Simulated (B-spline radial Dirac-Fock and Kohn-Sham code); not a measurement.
## Scattering functions of Md³⁺

System: mendelevium as Md³⁺, [Rn] 5f11 7s1 (not the ground configuration).

Input file task.json (cfg lists n, l and occupation; rrms is the nuclear radius in fm):

```json
{"items": [{
  "Z": 101,
  "q": 3,
  "cfg": [[1, 0, 2], [2, 0, 2], [2, 1, 6], [3, 0, 2], [3, 1, 6], [3, 2, 10], [4, 0, 2], [4, 1, 6], [4, 2, 10], [4, 3, 14], [5, 0, 2], [5, 1, 6], [5, 2, 10], [5, 3, 11], [6, 0, 2], [6, 1, 6], [7, 0, 1]],
  "A": 258,
  "rrms": 5.8921,
  "do": ["scatter"],
  "s": [0.0, 0.1, 0.12, 0.15, 0.18, 0.22, 0.27, 0.32, 0.4, 0.48, 0.59, 0.72, 0.88, 1.08, 1.32, 1.62, 1.97, 2.41, 2.95, 3.6, 4.41, 5.38, 6.58],
  "pz": [0, 0.1, 0.2, 0.3, 0.4, 0.5, 0.6, 0.8, 1.0, 1.2, 1.4, 1.6, 1.8, 2.0, 2.5, 3.0, 4.0, 5.0, 7.0, 10.0, 15.0, 20.0, 30.0, 40.0, 60.0, 100.0],
  "hv_scatter": [1000, 2000, 5000, 8047.8, 10000, 50000, 100000, 500000]
}]}
```

Launch: `python xray_run.py task.json out`

These are calculated numbers from an atomic code on a B-spline grid; the model is Dirac-Fock densities. f₀ is the Fourier transform of the spherical electron density, S the Waller-Hartree incoherent function, and s = sin θ/λ. The electron scattering factor follows from the Mott-Bethe formula f_e = 0.023934 Å⁻¹·(Z − f₀)/s².

```
s (Å⁻¹)      f₀       S  f_e (Å)
      0  98.000   0.000        –
    0.1  94.374   3.761   15.860
   0.12  92.952   5.006   13.376
   0.15  90.555   6.915   11.111
   0.18  87.940   8.801    9.648
   0.22  84.269  11.213    8.273
   0.27  79.605  14.032    7.024
   0.32  75.052  16.682    6.065
    0.4  68.320  20.705    4.889
   0.48  62.464  24.443    4.003
   0.59  55.794  29.072    3.108
   0.72  49.521  34.013    2.377
   0.88  43.442  39.477    1.779
   1.08  37.528  45.460    1.302
   1.32  31.949  51.541    0.949
   1.62  26.306  57.338    0.681
   1.97  21.129  62.380    0.493
   2.41  16.750  67.599    0.347
   2.95  13.792  73.046    0.240
    3.6  11.608  78.149    0.165
   4.41   9.226  82.501    0.113
   5.38   6.952  85.987    0.078
   6.58   5.384  88.976    0.053
```

f₀ starts at the number of electrons, 98, and has fallen to half at s ≈ 0.73 Å⁻¹. The sum of ⟨r²⟩ over the electrons is 53.58 bohr². For an ion f_e diverges as s goes to zero, because of the net charge.
